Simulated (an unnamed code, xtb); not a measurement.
**C3H6BNO3: 3 structures ranked**

3 gas-phase structures of C3H6BNO3, from a drawn sample of its isomers (lower ones may exist). Each was relaxed with GFN2-xTB; where two conformers were screened, the lower at r2SCAN-D4/def2-SVP is listed:

A. a singlet given by its coordinates
B. `O=C(O)CC#[N+][BH2-]O`, a singlet
C. `C=C(OC=O)B(N)O`, a singlet

A (Å):

```xyz
14

C    -0.7590    0.1327    0.2593
C     0.5175    0.4382    0.0323
C     0.5175    2.3559   -1.3393
B    -1.9597    0.6427   -1.7864
N    -3.1417    1.2159   -2.2329
O    -1.8517    0.4634   -0.4297
O     1.0345    1.1784   -1.0328
O    -0.3697    2.9354   -0.7883
H    -3.3701    1.3685   -3.1974
H    -3.8299    1.5712   -1.5921
H    -1.1496    0.2604   -2.5497
H    -0.9829   -0.4428    1.1521
H     1.2982    0.0936    0.6914
H     1.0664    2.7473   -2.2144
```

Close contacts (Å): C1–C2 1.33, C1–O6 1.33, C2–O7 1.40, C3–O7 1.32, C3–O8 1.19, B4–N5 1.39, B4–O6 1.37, C1–H12 1.09, C2–H13 1.08, C3–H14 1.10, B4–H11 1.18, N5–H9 1.00, N5–H10 1.01.

Problem. Which do you expect lowest at r2SCAN-D4/def2-SVP, and how would the others follow?

Solution. Calculated order at r2SCAN-D4/def2-SVP: C (0.000), A (0.852), B (2.030) eV.

Energies above the lowest of each column, in eV; the last columns are at B3LYP/def2-SVP geometries and were run for some of them only (a dash: not run or not comparable):

| structure | GFN2-xTB | HF/STO-3G | r2SCAN-D4/def2-SVP | B3LYP/def2-SVP | CCSD(T)/def2-SVP + ΔMP2/def2-TZVPP |
| --- | --- | --- | --- | --- | --- |
| C | 0.105 | 0.000 | 0.000 | 0.000 | 0.000 |
| A | 0.000 | 0.431 | 0.852 | 0.842 | 1.001 |
| B | 1.106 | 2.108 | 2.030 | – | – |

CCSD(T)/def2-SVP + ΔMP2/def2-TZVPP puts C lowest of those it was run on; GFN2-xTB picks A. Some further structures that were screened fall inside this span and aren't listed. Flexible structures stand in one conformer each, not always the lowest. C keeps a small imaginary mode. Frequencies (GFN2-xTB) were run for A, C alone. ΔMP2 is the change of the MP2 energy from the smaller to the larger basis.

Programs: unnamed code, xtb 6.7.1.

Wall times with 14 atoms in the input: unnamed code (12 runs), 0.18 to 39 s each. They ran on 4 threads of Arm Neoverse V1. Each time covers all that its run computed. The hosts were shared with other jobs. The unnamed code was a development build.
